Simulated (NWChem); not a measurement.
Species: AlH3SF2; SMILES of its parts S.[F][AlH][F]

```xyz
7

Al     0.0545     0.7765    -0.4979
H     -0.1625     0.9609    -2.0440
F      1.5777     1.0029     0.1630
F     -1.2161     1.0479     0.5605
S      0.0796    -1.7397    -0.0394
H      1.1853    -1.5677     0.7216
H     -0.7629    -1.5376     1.0002
```
Atoms are numbered in this order, from 1.

All runs use the structure optimised with PBE0/def2-SVP.

Give the principal values of the shielding tensors (ppm) of Al1, F3, S5 from PBE/pcSseg-1, GIAO (NWChem), with their diamagnetic and paramagnetic parts as GIAO splits them.


```
atom    σ11    σ22    σ33  isotropic  diamagnetic  paramagnetic
----  -----  -----  -----  ---------  -----------  ------------
Al1   397.8  475.7  517.5      463.7        794.3        -330.6
F3    245.6  281.7  396.6      307.9        471.1        -163.2
S5    528.3  644.5  741.7      638.2       1056.8        -418.6
```
